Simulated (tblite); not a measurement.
Species: C₈H₁₃P.
Bonds: C1–C2 (double), C2–C3, C3–C4 (double), C4–C5, C4–P6, P6–C7, C7–C8, C7–C9, C3–P6. Hydrogens: H10, H11 on C1; H12 on C2; H13, H14, H15 on C5; H16 on C7; H17, H18, H19 on C8; H20, H21, H22 on C9.

Structure optimised with GFN2-xTB, isolated species.

(1) List the bond lengths, angles and torsions at this level.

Results:

(1) 
| bond | length (Å) |
| --- | --- |
| C1=C2 | 1.330 |
| C2–C3 | 1.423 |
| C3=C4 | 1.322 |
| C4–C5 | 1.470 |
| C4–P6 | 1.837 |
| P6–C7 | 1.905 |
| C7–C8, C7–C9 | 1.524 |
| C3–P6 | 1.842 |
| C1–H10 | 1.076 |
| C1–H11 | 1.078 |
| C2–H12 | 1.085 |
| C5–H13, C5–H14, C5–H15 | 1.090 |
| C7–H16 | 1.098 |
| C8–H17 and 5 like bonds | 1.089 |

Bonds in one row agree within 0.01 Å and their mean is given. A selection of angles:
| angle | degrees |
| --- | --- |
| C1–C2–C3 | 123.0 |
| C2–C3–C4 | 147.1 |
| C2–C3–P6 | 144.1 |
| C4–C3–P6 | 68.7 |
| C3–C4–C5 | 145.8 |
| C3–C4–P6 | 69.2 |
| C5–C4–P6 | 145.0 |
| C4–P6–C7 | 102.3 |
| C3–P6–C4 | 42.1 |
| C3–P6–C7 | 103.1 |
| P6–C7–C8 | 114.6 |
| P6–C7–C9 | 108.3 |
| C8–C7–C9 | 111.5 |

Dihedral angles: C1–C2–C3–C4 178° (antiperiplanar); C2–C3–C4–C5 0° (synperiplanar); C3–C4–P6–C7 96° (anticlinal); C4–P6–C7–C8 -35° (synclinal); C2–C3–P6–C4 -178° (antiperiplanar). The mirror-image conformer, all signs reversed, is as good.

The 6 C–C bonds span 1.322 Å (C3=C4, drawn double) to 1.527 Å (C7–C9, drawn single), a spread of 0.205 Å. Of the pairs four or more bonds apart, C3···H17 is among the closest relative to their van der Waals radii: 2.67 Å, 92 % of the sum of Bondi's values. P6 (phosphine phosphorus) is pyramidal (angles 103.1°, 102.3° and 42.1°, sum 247.5°, 1.12 Å off the plane of its three neighbours). The C–P distances run from 1.837 Å (C4–P6, drawn single) to 1.905 Å (P6–C7, drawn single), a spread of 0.068 Å. The 3-membered ring C3–C4–P6 has internal angles of 42.1° to 69.2°.

Point group: C1 (no symmetry element, even within 0.4 Å). Its GFN2-xTB frequencies are all real (lowest 30 cm⁻¹). One conformer, not necessarily the lowest.

The numbers are calculated, not measured.
